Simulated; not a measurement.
All-electron atom: the indium ion In4+ in [Kr] 4d8 4f1 (not the ground configuration). Method: scalar-relativistic Kohn-Sham, MS2 meta-GGA, spin-unpolarised, spherical densities, finite nucleus; meta-GGA in the generalised Kohn-Sham scheme; Fermi nuclear charge, rms radius 4.6156 fm; computed with a radial shooting solver on a logarithmic mesh with Libxc functionals.

Normalised radial functions P(r) = r R(r), r in bohr:

```
   r/bohr * 4d, o 4f (the largest magnitude, 1.01, reaches the edge; | marks zero, & curves that meet)
 0.001179                             &
 0.001816                             &
  0.00282                             &
 0.004343                             &
  0.00669                             &
  0.01031                             &
    0.016                             &
  0.02465                             &
  0.03796                             o*
  0.05848                             o  *
  0.09007                             o      *
   0.1399                             o           *
   0.2154                             |o             *
   0.3318                             |  o   *
   0.5111                  *          |     o
   0.7936  *                          |        o
    1.222     *                       |            o
    1.883                   *         |              o
      2.9                           * |              o
    4.504                             *       o
    6.937                             * o
```

4d: eigenvalue -72.069 eV, 1 radial node at r = 0.401 bohr, <r> = 1.08 bohr, 90 % of the charge inside 1.65 bohr. 4f: eigenvalue -20.379 eV, 0 radial nodes, <r> = 2.61 bohr, 90 % of the charge inside 4.19 bohr.

Cost: the run behind this took 0.11 s of wall time on one thread (processor not recorded).
